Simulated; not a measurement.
N3+, configuration [He] 2s1.75 2p0.25 (fractional occupations, a model configuration).

All-electron calculation, non-relativistic Kohn-Sham, BLYP, spin-polarised, spherical densities, point nucleus; open shells are filled with parallel spins first. Program: a radial shooting solver on a logarithmic mesh with Libxc functionals.

Energy parts (Ry):
| part | energy |
|---|---|
| total | -102.20137 |
| kinetic | 102.01379 |
| electron-nucleus | -222.71973 |
| Hartree | 28.99145 |
| exchange-correlation | -10.48688 |

Orbitals (lengths in bohr, moments of r in powers of bohr; r(max) is where P^2 peaks; r(90%) holds 90 % of the orbital's charge):
[
 {"orbital": "1s up", "occ.": "1", "eigenvalue (Ry)": "-33.15933", "r(90%)": "0.411", "r(max)": "0.1483", "<1/r>": "6.647", "<r^2>": "0.07096"},
 {"orbital": "1s down", "occ.": "1", "eigenvalue (Ry)": "-33.12316", "r(90%)": "0.410", "r(max)": "0.1483", "<1/r>": "6.648", "<r^2>": "0.07088"},
 {"orbital": "2s up", "occ.": "1", "eigenvalue (Ry)": "-5.04318", "r(90%)": "1.71", "r(max)": "0.9196", "<1/r>": "1.320", "<r^2>": "1.433"},
 {"orbital": "2s down", "occ.": "0.75", "eigenvalue (Ry)": "-4.91728", "r(90%)": "1.72", "r(max)": "0.9225", "<1/r>": "1.311", "<r^2>": "1.457"},
 {"orbital": "2p up", "occ.": "0.25", "eigenvalue (Ry)": "-4.24157", "r(90%)": "1.68", "r(max)": "0.8020", "<1/r>": "1.241", "<r^2>": "1.302"},
 {"orbital": "2p down", "occ.": "0", "eigenvalue (Ry)": "-4.12280", "r(90%)": "1.70", "r(max)": "0.8019", "<1/r>": "1.236", "<r^2>": "1.326"}
]

The highest occupied level is 2p up at -57.709 eV. Virial ratio -V/T = 2.00184. Summed over all electrons, <r^2> = 2.994 bohr^2, which gives a Langevin (diamagnetic) susceptibility term of -2.37 x 10^-6 cm^3/mol.

Timing: the run behind this took 0.06 s of wall time on one thread (processor not recorded).
